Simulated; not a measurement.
Isolated molecules relaxed with PBE0-D4/def2-TZVP; ΔE leaves out vibrations. CCSD(T)/CBS is the MP2 limit (def2-TZVPP, def2-QZVPP) plus CCSD(T) − MP2 in def2-TZVPP, frozen cores. This one scheme is used for every species. Functionals use def2-TZVPP. B3LYP here is the variant with VWN-RPA as its local correlation; programs differ in this. def2 core potentials past Kr. For W outer-core shells are correlated without core-valence functions, which leaves a few kJ/mol of doubt a bond. Each species was taken in one conformer, which may not be the lowest.

`[NH2][W]([OH])(=[S])=[S]` + CH₄ → `[CH3][W]([OH])(=[S])=[S]` + NH₃  (formal exchange of groups at a W–N bond)

Problem. Is it downhill or uphill in electronic energy at CCSD(T)/CBS, and by how much? (Estimate.)

Solution. The program gave: Uphill: ΔE = +83.3 kJ/mol.

Problem. What do these levels give: LDA (SPW92), revPBE-D4, BLYP-D4, B3LYP-D4, ωB97X-V, ωB97M-V, BLYP, r2SCANh, BHLYP, MP2/def2-TZVPP, HF/def2-QZVPP, HF/CBS(def2)? (Best estimate.)

Solution. The program gave: LDA (SPW92) 92.2, revPBE-D4 89.6, BLYP-D4 93.6, B3LYP-D4 91.6, ωB97X-V 87.9, ωB97M-V 85.1, BLYP 93.8, r2SCANh 90.7, BHLYP 90.6, MP2/def2-TZVPP 85.5, HF/def2-QZVPP 87.3, HF/CBS(def2) 87.1 kJ/mol.

Largest T1 diagnostic among the species: 0.022, so the coupled-cluster value is less sure than usual.

Leaving LDA and LC-ωPBE aside and taking each functional with its dispersion term where it has one, the values spread over 8.5 kJ/mol, from ωB97M-V to BLYP-D4. At CCSD(T), def2-SVP lies +8.6 kJ/mol from the extrapolated value and def2-TZVPP +0.0 kJ/mol.

Wall-clock times of runs on species here (4 to 9 atoms): revPBE-D4/def2-TZVPP single point (4 runs), 0.25 to 3 s each on 2 to 4 threads; B3LYP-D4/def2-TZVPP single point (4 runs), 0.4 to 7 s each on 2 to 4 threads; CCSD(T)/def2-QZVPP single point (2 runs), 4.8 to 10 s each on 2 threads; CCSD(T)/def2-TZVPP single point (4 runs), 0.55 s to 4.8 min each on 2 to 4 threads. They ran on various AMD EPYC and Arm Neoverse processors (where recorded). Some hosts were shared, so the times are rough. The program was a development build.
